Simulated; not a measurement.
Problem. All-electron atom: No I in [Rn] 5f13 7s2 7p1 (not the ground configuration). Method: Dirac Kohn-Sham, PBE, spin-unpolarised, spherical densities, finite nucleus; open shells are shared between the two j in proportion to 2j + 1; Fermi nuclear charge, rms radius 5.9 fm (estimated from 0.836 A^(1/3) + 0.57 fm); computed with a radial shooting solver on a logarithmic mesh with Libxc functionals. Some entries of the table are withheld. Estimate them.

orbital,occ.,eigenvalue (Ry),<1/r> (bohr^-1),<r> (bohr)
1s1/2,2,-10986.27,149.4,0.01162
2s1/2,2,-2137.626,38.79,0.04784
2p1/2,2,-2072.505,38.91,0.03804
2p3/2,4,-1595.796,25.71,0.04974
3s1/2,2,-556.9094,13.91,0.1253
3p1/2,2,-526.2243,13.85,0.1169
3p3/2,4,-413.4627,10.34,0.1377
3d3/2,4,(1),10.24,0.1180
3d5/2,6,(2),9.622,0.1240
4s1/2,2,-150.2330,5.964,0.2700
4p1/2,2,-135.7840,5.863,0.2666
4p3/2,4,-104.9020,4.663,0.3060
4d3/2,4,-82.14970,4.491,0.2991
4d5/2,6,-76.73294,4.272,0.3103
4f5/2,6,-46.75273,4.038,0.2921
4f7/2,8,-45.23014,3.956,0.2974
5s1/2,2,(3),2.717,0.5463
5p1/2,2,(4),2.608,0.5610
5p3/2,4,(5),2.144,0.6434
5d3/2,4,-12.07059,1.926,0.6996
5d5/2,6,-10.87407,1.836,0.7274
6s1/2,2,(6),1.132,1.198
6p1/2,2,(7),1.009,(8)
6p3/2,4,(9),0.8055,(10)
5f5/2,5.57143,-1.08505,1.333,1.001
5f7/2,7.42857,-0.90498,1.290,1.036
7s1/2,2,-0.47015,0.3714,3.386
7p1/2,0.333333,-0.19892,0.2801,4.457
7p3/2,0.666667,-0.12260,0.2241,5.543

Solution. 
(1) 3d3/2 eigenvalue (Ry): -365.2421
(2) 3d5/2 eigenvalue (Ry): -343.9253
(3) 5s1/2 eigenvalue (Ry): -35.13717
(4) 5p1/2 eigenvalue (Ry): -29.07391
(5) 5p3/2 eigenvalue (Ry): -20.93806
(6) 6s1/2 eigenvalue (Ry): -5.17886
(7) 6p1/2 eigenvalue (Ry): -3.33466
(8) 6p1/2 <r> (bohr): 1.326
(9) 6p3/2 eigenvalue (Ry): -2.05560
(10) 6p3/2 <r> (bohr): 1.604

The run behind this took 0.3 s of wall time on one thread (processor not recorded).
